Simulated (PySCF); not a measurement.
PySCF was given this input:
```python
from pyscf import gto, scf, dft, solvent

mol = gto.M(
    atom='''
C    -0.00000000   -0.00000000   -0.48312722
N     0.00000000    0.00000000    0.64165945
H    -0.00000000   -0.00000000   -1.59285286
''',
    basis='def2-tzvp',
    charge=1,
    spin=1,
    verbose=4,
)

mf = dft.UKS(mol)
mf.xc = 'b3lyp'
mf = mf.PCM()
mf.with_solvent.method = 'IEF-PCM'
mf.with_solvent.eps = 8.93
mf.with_solvent.vdw_scale = 1.1
mf.kernel()
```

Problem. What does this run give for the total energy, nuclear repulsion energy, HOMO energy, Mulliken (on the basis functions themselves) charges in atom order, <S^2>, number of basis functions?

Solution. 
The total energy is -93.0764 Eh and the nuclear repulsion energy is 24.2786 Eh. The HOMO energy is -14.46 eV, the Mulliken (on the basis functions themselves) charges in atom order is C1 0.31, N2 0.31, H3 0.38 and the <S^2> comes out as 0.752. The number of basis functions comes out as 68.

These values belong to the state on which the SCF converged, which isn't shown to be the lowest.
